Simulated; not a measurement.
The gradient vanishes at this geometry of TeO2.

```xyz
3

Te     0.0000     0.5744     0.0000
O      0.0000    -0.4621     1.4896
O      0.0000    -0.4621    -1.4896
```
Charge 0, spin multiplicity 1.

A frequency calculation with PBE/def2-TZVP with def2 ECPs, restricted follows. What does it show?

Minimum. Vibrational wavenumbers (cm⁻¹): 273, 822, 835.
